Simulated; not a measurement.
Coulomb parameter of the 5f shell of neutral einsteinium in the model configuration [Rn] 5f9.5 7s2 7p1.5, as a second difference U = [E(n + 0.5) + E(n - 0.5) - 2 E(n)] / (0.5)^2 with all orbitals relaxed. "Bare": the charge of the atom changes with n. "Screened": the 7p shell takes up the change at fixed total charge, which measures U(5f,5f) + U(7p,7p) - 2 U(5f,7p). All-electron calculation, scalar-relativistic Kohn-Sham, BLYP, spin-unpolarised, spherical densities, point nucleus. Program: a radial shooting solver on a logarithmic mesh with Libxc functionals. Estimate both.

Answer. U(bare) = 12.238 eV, U(screened by 7p) = 6.671 eV, against the Slater integral F0(5f,5f) = 22.905 eV with frozen orbitals. The step up makes a negative ion, whose loosely bound charge lowers the bare value.

Time and hardware: 5 timed runs behind this needed 0.27 s of wall time each, on one thread (processor not recorded).
